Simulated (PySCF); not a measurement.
PBE0 on U⁹¹⁺ (uranium, charge +91)

Configuration: 1s1, 2S determinant. Calculation: PySCF 2.14, in an even-tempered Gaussian basis (16 s from 330 bohr⁻², ratio 2.2; 7 p from 500 bohr⁻², ratio 2.4; 4 d from 1500 bohr⁻², ratio 2.4; 3 f from 2300 bohr⁻², ratio 2.4; 3 g from 3400 bohr⁻², ratio 2.4); the spin-free X2C one-electron Hamiltonian (Gaussian nucleus).

- Total energy: -4854.93 hartree
- One-electron energy: -4854.15 hartree
- Hartree (Coulomb) energy: 38.88 hartree
- Exchange-correlation energy: -39.67 hartree
- ⟨S²⟩: 0.7500
- ⟨L²⟩: 0.000
- Sum of ⟨r⟩: 0.01255 bohr
- Sum of ⟨r²⟩: 0.0002274 bohr²

```
shell  electrons  mean orbital energy (hartree)  rms radius, mean of both spins (bohr)
 1s α          1                    -4833.66339                                 0.0151
```

For one electron the Hartree and exchange-correlation energies should cancel; what remains is the self-interaction error.

Densities and radii are taken from the X2C orbitals without a picture-change correction, which distorts them close to the nucleus.
